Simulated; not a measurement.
Dispersion coefficients C6 (hartree bohr^6) between ground-configuration atoms and ions, from the Casimir-Polder integral (3/pi) of alpha_A(iw) alpha_B(iw). Method: scalar-relativistic Kohn-Sham, exchange-only LDA, spin-polarised, spherical densities, finite nucleus; open shells are filled with parallel spins first (spin-orbit coupling, left out, can overturn this in heavy ions); Fermi nuclear charge, rms radius of each element as measured or else 0.836 A^(1/3) + 0.57 fm; computed with a radial shooting solver on a logarithmic mesh with Libxc functionals. Response by self-consistent Sternheimer equations with the Hartree and adiabatic exchange-only LDA kernel, the relativistic mass of each level held fixed and spin-orbit coupling left out. For heavy and open-shell atoms this level of theory can miss by tens of per cent.

| C6 | Nd3+ | Pm | Cl3+ | Li | Md2+ | Ru | Sb+ |
|---|---|---|---|---|---|---|---|
| Nd3+ | 42.45 |  |  |  |  |  |  |
| Pm | 242.2 | 3385 |  |  |  |  |  |
| Cl3+ | 22.09 | 141.6 | 11.86 |  |  |  |  |
| Li | 112.7 | 2008 | 67.77 | 1260 |  |  |  |
| Md2+ | 53.67 | 313.4 | 27.80 | 147.6 | 68.13 |  |  |
| Ru | 128.7 | 1348 | 73.15 | 742.1 | 164.3 | 590.3 |  |
| Sb+ | 87.86 | 722.0 | 48.82 | 369.6 | 111.3 | 344.9 | 216.4 |

Static polarisabilities (bohr^3): Nd3+ ([Xe] 4f3) 7.140, Pm ([Xe] 4f5 6s2) 202.9, Cl3+ ([Ne] 3s2 3p2) 4.368, Li ([He] 2s1) 152.4, Md2+ ([Rn] 5f13) 9.582, Ru ([Kr] 4d7 5s1) 61.60, Sb+ ([Kr] 4d10 5s2 5p2) 26.05. The combination rule 2 Ca Cb / ((alpha_b/alpha_a) Ca + (alpha_a/alpha_b) Cb) gives 368.3 for Li-Sb+, against 369.6 from the integral.

Cost: 7 timed runs behind this took 0.21 to 6.6 s of wall time each (median 2.5 s), on one thread (processor not recorded).
